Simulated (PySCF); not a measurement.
# Po⁸²⁺: ionisation energy

Po⁸²⁺ 1s2 → Po⁸³⁺ 1s1 [1s1/2^1, M_J = 1/2], as a difference of total energies. Calculation: PySCF 2.14, in an uncontracted even-tempered set (14 s from 310 bohr⁻², ratio 2.4; 12 p from 410 bohr⁻², ratio 2.4; 3 d from 1300 bohr⁻², ratio 2.6; 3 f from 1900 bohr⁻², ratio 2.6); the two-component X2C-1e Hamiltonian. Correlated levels: nothing frozen; the 26 highest virtual spinors dropped. "Screened" scales the spin-orbit matrix elements by Boettger's factors to mimic the two-electron term; Breit and QED terms are absent.

| method | ionisation energy (eV) | difference from reference (eV) |
| --- | --- | --- |
| GHF (screened spin-orbit) | 105362.8 | +298.5 |
| GMP2 (screened spin-orbit) | 105365.1 | +300.8 |
| GHF (bare spin-orbit) | 105362.8 | +298.5 |
| GMP2 (bare spin-orbit) | 105365.1 | +300.8 |

Reference: 105064.3 ± 0.4 eV (theoretical estimate listed by NIST; NIST Atomic Spectra Database, ionization energies).

For this ion Breit and QED terms and the two-electron picture change, all absent here, outweigh the correlation shift from GHF to GMP2.
